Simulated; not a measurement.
At66+, 19 electrons, occupied as [Ar] 3d1 (the NIST ground configuration). Calculated with a radial shooting solver on a logarithmic mesh with Libxc functionals: non-relativistic Kohn-Sham, PBE, spin-polarised, spherical densities, point nucleus; open shells are filled with parallel spins first (spin-orbit coupling, left out, can overturn this in heavy ions); relativity is left out, which matters for an element this heavy.

Radial electron density D(r) = 4 pi r^2 rho(r):

| r (bohr) | D(r) (e/bohr) | spin D(r) |
|---|---|---|
| 0.001417 | 8.754 | -0.0000896 |
| 0.001572 | 10.50 | -0.000107 |
| 0.001759 | 12.72 | -0.000130 |
| 0.001952 | 15.16 | -0.000155 |
| 0.002183 | 18.24 | -0.000186 |
| 0.002442 | 21.84 | -0.000222 |
| 0.002709 | 25.69 | -0.000261 |
| 0.00303 | 30.44 | -0.000309 |
| 0.003362 | 35.43 | -0.000358 |
| 0.003761 | 41.43 | -0.000416 |
| 0.004207 | 48.07 | -0.000479 |
| 0.004668 | 54.75 | -0.000540 |
| 0.005221 | 62.40 | -0.000605 |
| 0.005793 | 69.79 | -0.000659 |
| 0.006479 | 77.83 | -0.000702 |
| 0.007247 | 85.68 | -0.000714 |
| 0.008042 | 92.48 | -0.000673 |
| 0.008995 | 98.94 | -0.000530 |
| 0.009981 | 103.8 | -0.000239 |
| 0.01116 | 107.5 | 0.000367 |
| 0.01239 | 109.4 | 0.00139 |
| 0.01385 | 109.6 | 0.00336 |
| 0.0155 | 108.2 | 0.00685 |
| 0.0172 | 105.9 | 0.0124 |
| 0.01923 | 103.1 | 0.0225 |
| 0.02134 | 101.0 | 0.0383 |
| 0.02387 | 100.4 | 0.0662 |
| 0.0267 | 102.3 | 0.112 |
| 0.02963 | 106.9 | 0.180 |
| 0.03314 | 114.4 | 0.294 |
| 0.03677 | 123.0 | 0.453 |
| 0.04113 | 132.1 | 0.707 |
| 0.04563 | 138.1 | 1.04 |
| 0.05104 | 139.7 | 1.54 |
| 0.05709 | 134.5 | 2.20 |
| 0.06335 | 123.5 | 2.98 |
| 0.07085 | 106.6 | 3.96 |
| 0.07862 | 89.46 | 4.97 |
| 0.08794 | 73.42 | 6.06 |
| 0.09836 | 63.54 | 7.00 |
| 0.1091 | 61.10 | 7.61 |
| 0.1221 | 64.18 | 7.81 |
| 0.1355 | 68.72 | 7.49 |
| 0.1515 | 70.74 | 6.63 |
| 0.1695 | 66.44 | 5.36 |
| 0.188 | 56.43 | 4.02 |
| 0.2103 | 41.66 | 2.65 |
| 0.2334 | 27.61 | 1.61 |
| 0.261 | 15.25 | 0.823 |
| 0.2896 | 7.549 | 0.385 |
| 0.324 | 2.962 | 0.144 |
| 0.3624 | 0.9477 | 0.0448 |
| 0.4021 | 0.2689 | 0.0125 |
| 0.4497 | 0.05449 | 0.00252 |
| 0.499 | 0.009679 | 0.000451 |
| 0.5582 | 0.001123 | 0.0000533 |

D(r) has 3 maxima, at r = 0.0133, 0.0498, 0.149 bohr, and minima at 0.0233, 0.108 bohr, inside which lie 1.96, 10.68 electrons.

Timing: the run behind this took 0.13 s (wall time) on one thread (processor not recorded).
